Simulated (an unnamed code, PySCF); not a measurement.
Species: CN, charge 0, multiplicity 2. 
Geometry from a B3LYP-D3(BJ)/def2-TZVP (unnamed code) optimisation:
```xyz
2

C      0.0000     0.0000    -0.6258
N      0.0000     0.0000     0.5364
```
Charge 0, spin multiplicity 2.

Total electronic energies in hartree. Cores are frozen in the correlated levels unless marked. UHF or UKS for open shells. No spin-orbit coupling. Non-relativistic unless marked X2C. CBS(X,Y): correlation extrapolated as X^-3; Hartree-Fock from the larger set (for Q and 5 zeta extrapolated as (X+1)exp(-9√X)). The bracket is a focal-point correction in the basis named.

The UHF reference is spin-contaminated (<S^2> 0.37 over the pure value in the largest basis). The T1 diagnostic of CCSD in the largest basis is 0.086, which is high, so the coupled-cluster rows are less sure than usual. The program attaches cautions to coupled-cluster runs of this state: large orbital response.

```json
[
 {"level": "HF/6-31G*", "program": "unnamed code", "energy (Eh)": "-92.20483"},
 {"level": "HF/cc-pVTZ", "program": "unnamed code", "energy (Eh)": "-92.23520"},
 {"level": "HF/def2-QZVPP", "program": "unnamed code", "energy (Eh)": "-92.24261"},
 {"level": "RI-HF/aug-cc-pVQZ", "program": "unnamed code", "energy (Eh)": "-92.24177"},
 {"level": "M06-L/def2-TZVPD", "program": "PySCF", "energy (Eh)": "-92.74244"},
 {"level": "r2SCAN-D4/def2-TZVPD", "program": "unnamed code + dftd4", "energy (Eh)": "-92.69793"},
 {"level": "B3LYP/def2-TZVPD", "program": "unnamed code", "energy (Eh)": "-92.74923"},
 {"level": "PBE0/STO-3G", "program": "unnamed code", "energy (Eh)": "-91.40612"},
 {"level": "PBE0/def2-SVP", "program": "unnamed code", "energy (Eh)": "-92.52568"},
 {"level": "TPSSh-D3(BJ)/def2-TZVPD", "program": "PySCF + dftd3", "energy (Eh)": "-92.75384"},
 {"level": "r2SCAN0/def2-TZVPD", "program": "unnamed code", "energy (Eh)": "-92.67781"},
 {"level": "PW6B95/def2-TZVPD", "program": "PySCF", "energy (Eh)": "-92.86168"},
 {"level": "M06-2X/def2-TZVPD", "program": "PySCF", "energy (Eh)": "-92.71167"},
 {"level": "LC-wPBE-D4/def2-TZVPD", "program": "unnamed code + dftd4", "energy (Eh)": "-92.66959"},
 {"level": "RI-MP2/CBS(aug-cc-pVTZ,aug-cc-pVQZ)", "program": "unnamed code", "energy (Eh)": "-92.5520"},
 {"level": "CCSD/def2-SVP", "program": "unnamed code", "energy (Eh)": "-92.39014"},
 {"level": "CCSD/CBS(def2-TZVPPD,def2-QZVPPD)", "program": "unnamed code", "energy (Eh)": "-92.5819"},
 {"level": "CCSD/CBS(cc-pVQZ,cc-pV5Z)", "program": "unnamed code", "energy (Eh)": "-92.5831"},
 {"level": "CCSD(T)/6-31G", "program": "unnamed code", "energy (Eh)": "-92.35949"},
 {"level": "CCSD(T)/cc-pVQZ", "program": "unnamed code", "energy (Eh)": "-92.58980"},
 {"level": "X2C-CCSD(T)/cc-pVTZ-DK", "program": "unnamed code", "energy (Eh)": "-92.60938"},
 {"level": "RI-MP2/CBS(def2-TZVPP,def2-QZVPP)+[CCSD(T)-MP2]/def2-TZVPP", "program": "unnamed code", "energy (Eh)": "-92.6055"},
 {"level": "CCSD(T)/CBS(cc-pVQZ,cc-pV5Z)", "program": "unnamed code", "energy (Eh)": "-92.6041"}
]
```

Totals of different functionals don't rank their quality; only differences between species are comparable.
